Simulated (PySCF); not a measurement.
AlF3, singlet, geometry from GFN2-xTB (such geometries of metal compounds can be far from the true shape).

Here is a job for PySCF.
```python
from pyscf import gto, scf, ci

mol = gto.M(
    atom='''
Al    0.000000   -0.000000   -0.000000
F    -0.020933    1.630854    0.037916
F     1.423183   -0.797103   -0.027175
F    -1.402250   -0.833751   -0.010741
''',
    basis='def2-svp',
    charge=0,
    spin=0,
    verbose=4,
    max_memory=1800,
)

mf = scf.RHF(mol)
mf.kernel()

myci = ci.CISD(mf, frozen=8)
myci.kernel()
print('E(CISD) = %.10f' % myci.e_tot)
```

### Question
What is the computed total energy (CISD/def2-SVP in PySCF)?

### Answer
-540.6968 Eh

### Question
Predict the SCF-reference dipole moment from CISD/def2-SVP.

### Answer
0.00 D

### Question
What is the computed SCF-reference HOMO energy (CISD/def2-SVP)?

### Answer
-17.14 eV
